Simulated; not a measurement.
All-electron atom: Dy in [Xe] 4f10 6s1 5d1 (not the ground configuration). Method: scalar-relativistic Kohn-Sham, BLYP, spin-polarised, spherical densities, finite nucleus; open shells are filled with parallel spins first (spin-orbit coupling, left out, can overturn this in heavy ions); Fermi nuclear charge, rms radius 5.2218 fm; computed with a radial shooting solver on a logarithmic mesh with Libxc functionals.

Local quantities along the radius. ELF = 1/(1 + alpha^2) is the electron localisation function; alpha = (tau - tau_W)/tau_unif compares the Pauli kinetic energy density with that of the uniform gas (summed over spins); s = |grad rho|/(2 (3 pi^2)^(1/3) rho^(4/3)) is the reduced gradient; 4 pi r^2 rho is in e/bohr; r v_xc is r times the local exchange-correlation potential of spin up (hartree bohr). tau is taken from the large components.

| r (bohr) | ELF | alpha | s | 4 pi r^2 rho | r v_xc |
|---|---|---|---|---|---|
| 0.0008901 | 0.999 | 0.02364 | 0.9035 | 3.878 | -0.1158 |
| 0.001236 | 0.999 | 0.02440 | 0.7667 | 6.585 | -0.1327 |
| 0.001715 | 0.999 | 0.02614 | 0.6706 | 10.98 | -0.1568 |
| 0.002362 | 0.999 | 0.02929 | 0.6081 | 17.66 | -0.1886 |
| 0.003279 | 0.999 | 0.03497 | 0.5704 | 27.78 | -0.2305 |
| 0.004516 | 0.998 | 0.04487 | 0.5565 | 41.30 | -0.2807 |
| 0.006268 | 0.996 | 0.06411 | 0.5648 | 58.20 | -0.3403 |
| 0.008702 | 0.989 | 0.1045 | 0.5971 | 75.18 | -0.4041 |
| 0.01198 | 0.963 | 0.1970 | 0.6518 | 86.49 | -0.4625 |
| 0.01664 | 0.836 | 0.4430 | 0.7140 | 87.61 | -0.5088 |
| 0.02309 | 0.495 | 1.010 | 0.6921 | 80.55 | -0.5383 |
| 0.0318 | 0.328 | 1.431 | 0.4654 | 79.81 | -0.5762 |
| 0.04415 | 0.534 | 0.9350 | 0.2825 | 97.82 | -0.7074 |
| 0.06129 | 0.740 | 0.5924 | 0.3536 | 117.3 | -0.8551 |
| 0.0844 | 0.607 | 0.8042 | 0.4850 | 107.0 | -0.9045 |
| 0.1172 | 0.339 | 1.395 | 0.3559 | 88.87 | -0.9119 |
| 0.1613 | 0.601 | 0.8152 | 0.2251 | 101.7 | -1.116 |
| 0.224 | 0.718 | 0.6274 | 0.4531 | 91.79 | -1.208 |
| 0.3109 | 0.265 | 1.667 | 0.5192 | 50.34 | -1.061 |
| 0.4282 | 0.529 | 0.9428 | 0.1634 | 51.46 | -1.272 |
| 0.5944 | 0.703 | 0.6495 | 0.4088 | 48.63 | -1.404 |
| 0.8251 | 0.397 | 1.234 | 0.6126 | 24.19 | -1.235 |
| 1.136 | 0.404 | 1.214 | 0.5068 | 13.39 | -1.151 |
| 1.577 | 0.588 | 0.8372 | 0.7036 | 7.752 | -1.081 |
| 2.19 | 0.321 | 1.456 | 1.155 | 2.830 | -0.8816 |
| 3.016 | 0.153 | 2.356 | 1.252 | 0.9514 | -0.7443 |
| 4.186 | 0.338 | 1.401 | 1.238 | 0.4664 | -0.6915 |
| 5.765 | 0.259 | 1.691 | 2.043 | 0.1910 | -0.5588 |
| 8.003 | 0.036 | 5.144 | 3.955 | 0.04327 | -0.3979 |
| 11.11 | 0.002 | 22.41 | 8.202 | 0.005841 | -0.2744 |
| 15.3 | 0.000 | 99.62 | 19.59 | 0.0005249 | -0.1902 |

On this mesh the ELF has minima near r = 0.032, 0.12, 0.31, 0.97, 3.0 bohr, which separate the shells, and maxima near 0.061 (0.74), 0.19 (0.73), 0.51 (0.71), 1.6 (0.59), 4.9 (0.36).

The calculation behind this took 0.44 s (wall time) on one thread of AMD EPYC 7R43. The host was shared with other jobs.
